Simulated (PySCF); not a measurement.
# Structure elucidation problem

Molecular formula: C5H12OSi3. Simulated spectra:

¹H NMR (300 MHz, computed): δ 6.37 (q, 1H), 5.54 (m, 1H), 5.09 (m, 1H), 4.25 (s, 3H), 4.19 (d, 3H), 3.59 (m, 1H), 3.38 (m, 1H), 3.27 (m, 1H).

¹³C{¹H} NMR (computed): δ 245.4 (C), 173.1 (C), 136.0 (CH), 62.0 (CH2), 32.6 (CH).

- shieldings: GIAO PBE0/pcSseg-1
- coordinates at the GFN2-xTB level
- run in PySCF 2.14.0 with density-fitted response routines
- one computed conformer, one averaged value for each set of equivalent atoms, non-relativistic Hamiltonian, no solvent

δ = σ(ref) − σ, references computed at the same level: ¹H, ¹³C against TMS.

Q: Which candidate is it?
A. CC(=O)C1=C[SiH2]C1([SiH3])[SiH3]
B. C=C[Si@@H]1CC(=C)[SiH2][SiH2]O1
C. C#C[SiH2][Si@H]1C[C@H](O[SiH3])C1
D. O=C1C[C@H](/C([SiH3])=C\[SiH3])[SiH2]1
E. [SiH3]C([SiH3])([SiH3])c1ccco1

A: D. 

Rings plus π bonds: 3 (1 ring in the answer). 5 carbon signals for 5 carbons: no two carbons are equivalent. Carbon types of the structure: 2 × C, 2 × CH, 1 × CH2, leaving 8 H on heteroatoms. δC 245.4: carbonyl carbon. δC 173.1: fully substituted alkene carbon. δC 136.0: alkene CH; the olefinic region. δC 62.0: sp3 CH2 α to a carbonyl. δH 6.37: hydrogen on an alkene CH; attached to an sp2 carbon and in the plane of the double bond.

The others: C#C[SiH2][Si@H]1C[C@H](O[SiH3])C1 would give 4 carbon signals, not 5; CC(=O)C1=C[SiH2]C1([SiH3])[SiH3] would give 4 signals for carbon-bound and other non-exchanging H, not 8; C=C[Si@@H]1CC(=C)[SiH2][SiH2]O1 would give 12 signals for carbon-bound and other non-exchanging H, not 8; [SiH3]C([SiH3])([SiH3])c1ccco1 would give 4 signals for carbon-bound and other non-exchanging H, not 8.

Shifts are as computed. Against solution values, carbons near 30 ppm lie about +3 ppm off and those near 130 ppm about +5 ppm. Of 1309 compounds with measured shifts, 239 miss one by over three times the rms of a fit or turn the order of signals round; such compounds aren't used in these exercises. Multiplicities follow the n + 1 count of equivalent neighbours, as no J values were calculated; m marks all less simple cases, F and P coupling included.

Timing: 5 timed runs behind this (PBE0/pcSseg-1 NMR shielding; inputs of 21 atoms) took 63 s to 2.7 min of wall time each (median 1.7 min), on one thread of various Arm Neoverse and Intel Xeon processors. The hosts were shared with other jobs.
